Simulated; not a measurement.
`[F][Zn][C]1=CC1` + H₂S → `SC1=CC1` + `[F][ZnH]` at 400 K and 1 bar (substitution at a C–Zn bond).

Program: an electronic-structure code. Geometries: PBE0-D4/def2-TZVP. ΔE: electronic, gas phase. CBS: MP2 limit from def2 TZ/QZ plus the TZ coupled-cluster correction, frozen cores. This one scheme is used for every species. Scalar relativity is left out up to krypton. One conformer a species, not always the lowest.

```csv
species,CCSD(T)/CBS energy (Eh),H − E (kJ/mol),S (J/(mol·K))
`[F][Zn][C]1=CC1`,-1994.07751,156.5,356.9
H₂S,-398.97279,53.4,215.9
`SC1=CC1`,-514.23842,171.9,316.3
`[F][ZnH]`,-1878.79355,36.6,246.9
```

H − E and S are ideal-gas, rigid-rotor, harmonic terms from PBE0-D4/def2-TZVP, for one conformer and one mirror image of each species. 1 Eh = 2625.50 kJ/mol, R = 8.31446 J/(mol·K).

Problem. By hand: ΔE, ΔH, ΔS and ΔG.

Solution. ΔE = (-514.23842) + (-1878.79355) − (-1994.07751) − (-398.97279) = 0.01833 Eh = 48.1 kJ/mol. Δ(H − E) = 171.9 + 36.6 − 156.5 − 53.4 = -1.4, so ΔH = 46.7 kJ/mol. ΔS = 316.3 + 246.9 − 356.9 − 215.9 = -9.6 J/(mol·K). ΔG = 46.7 − 400 × (-9.6)/1000 = 50.5 kJ/mol.

Problem. By hand: the equilibrium constant, and the temperature at which ΔG would vanish if ΔH and ΔS stayed fixed.

Solution. log₁₀ K = −ΔG/(RT ln 10) = -6.6. ΔH and −TΔS have one sign here, so there is no such temperature.

The number of gas molecules stays the same, so ΔS is small and ΔH decides. A doubt of 5 kJ/mol in ΔE shifts log₁₀ K by 0.7 here. Other conformers and mirror images would add mixing entropy, several J/(mol·K) or more a flexible species. These are equilibria of isolated gas molecules and say nothing of rates. Largest T1 diagnostic: 0.018 (customary marks: 0.02 for closed shells, 0.045 for open ones).

ΔS is within the doubt of such terms, so its sign, and with it that verdict, could turn.

Wall-clock times of runs on species here (3 to 8 atoms): PBE0-D4/def2-TZVP relaxation (4 runs), 0.6 to 23 s each; PBE0-D4/def2-TZVP vibrational analysis (4 runs), 2.9 s to 1.7 min each. They ran on 2 to 4 threads of various AMD EPYC, Arm Neoverse and Intel Xeon processors (where recorded). Some hosts were shared, so the times are rough. The program was a development build.
